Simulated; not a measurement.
`C[SiH2][O][ZnH]` + `C=C[Se][GeH3]` → `C=C[Se][SiH2]C` + `[ZnH][O][GeH3]`  (redistribution)

Isolated molecules relaxed with PBE0-D4/def2-TZVP; ΔE leaves out vibrations. CBS: MP2 limit from def2 TZ/QZ plus the TZ coupled-cluster correction, frozen cores. Functionals use def2-TZVPP. B3LYP here is the variant with VWN-RPA as its local correlation; programs differ in this. For Ge, Se outer-core shells are correlated without core-valence functions, which leaves a few kJ/mol of doubt a bond. Scalar relativity is left out up to krypton. One conformer a species, not always the lowest.

```
             level  ΔE (kJ/mol)  difference from CCSD(T)/CBS
         r2SCAN-D4         75.9                         -1.4
           PBE0-D4         75.2                         -2.1
          B3LYP-D4         79.4                          2.1
           ωB97M-V         79.2                          1.9
            r2SCAN         76.5                         -0.8
SCS-MP2/def2-TZVPP         76.8                         -0.5
   CCSD/def2-TZVPP         80.5                          3.2
CCSD(T)/def2-TZVPP         77.1                         -0.2
SCS-MP2/def2-QZVPP         76.9                         -0.4
      HF/CBS(def2)         92.3                         15.0
       CCSD(T)/CBS         77.3                            0
```

Largest T1 diagnostic among the species: 0.016.

In def2-TZVPP, CCSD(T) changes the Hartree–Fock value by −14.8 kJ/mol (the triples alone add −3.4 kJ/mol) and MP2 by −16.6 kJ/mol. The D4 term adds −3.9 kJ/mol with B3LYP and −2.1 kJ/mol with PBE0; it sums over pairs of atoms, weighted by their polarisabilities, and B3LYP, whose exchange is more repulsive, gets the larger term. From PBE to PBE0 (25 % exact exchange), in def2-TZVPP and without D4, ΔE moves by +4.9 kJ/mol.

Wall times of runs on species here (7 to 13 atoms): PBE0-D4/def2-TZVPP single point (4 runs), 2.8 to 6 s each on 2 to 4 threads, plus one NVIDIA H100 GPU for one of the runs; CCSD(T)/def2-TZVPP single point (2 runs), 9.5 s to 4.5 min each on 2 to 4 threads, plus one NVIDIA H100 GPU for one of the runs. They ran on AMD EPYC 7R13 or Intel Xeon Platinum 8488C (where recorded). Some hosts and some GPUs were shared, and the program was a development build.
